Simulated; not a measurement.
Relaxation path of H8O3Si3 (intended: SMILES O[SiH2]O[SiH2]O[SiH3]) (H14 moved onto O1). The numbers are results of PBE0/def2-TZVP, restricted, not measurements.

SMILES: O([SiH2]O[SiH2]O)[SiH3]
```xyz
14

O      2.1181     1.6271    -0.4196
Si     2.1317    -0.0384    -0.0001
O      0.8494    -0.8601    -0.8036
Si    -0.6069    -0.3383    -0.0494
O     -1.9393    -1.1104    -0.8160
Si    -3.3459    -0.5360    -0.0092
H      2.1885     1.6364    -1.4073
H      2.0233    -0.1873     1.4609
H      3.4112    -0.6264    -0.4230
H     -0.7386     1.1231    -0.1871
H     -0.5805    -0.7034     1.3781
H     -3.3032    -0.9009     1.4162
H     -4.5330    -1.1575    -0.6142
H      2.3253     2.0721     0.4745
```
Charge 0, spin multiplicity 1.

Energy above the end point at the optimiser's evaluations (trial steps that it rejected included):

| evaluation | kcal/mol |
|---|---|
| 1 | 115.24 |
| 11 | 55.55 |
| 22 | 18.22 |
| 32 | 0.50 |
| 43 | 0.25 |
| 53 | 0.22 |
| 64 | 0.20 |
| 74 | 0.18 |
| 85 | 0.12 |
| 95 | 0.03 |
| 106 | 0.00 |
| 116 | 0.00 |

Distances along the way (Å):

| evaluation | H7–H14 | O1–H7 | Si4–H10 | Si6–H14 |
|---|---|---|---|---|
| 1 | 1.94 | 0.99 | 1.47 | 6.26 |
| 24 | 2.61 | 2.18 | 2.54 | 6.06 |
| 47 | 2.73 | 2.88 | 4.42 | 6.16 |
| 70 | 2.52 | 3.02 | 4.74 | 5.98 |
| 93 | 2.21 | 3.12 | 5.22 | 5.88 |
| 116 | 2.20 | 3.15 | 5.66 | 6.05 |

Outcome: it ends as a complex of H6O3Si3 + H2 (closest contact H7···H14 2.2 Å), SMILES O[SiH2]O[Si@@H]1O[SiH2]1.[H][H]; very flat minimum (lowest mode 16 cm⁻¹; its symmetry is not resolved) (C1). Distances between the pieces and their soft modes are only loosely converged. Another start of this set ends 53.8 kcal/mol lower at this level (the intended structure, SMILES O[SiH2]O[SiH2]O[SiH3]; C1).
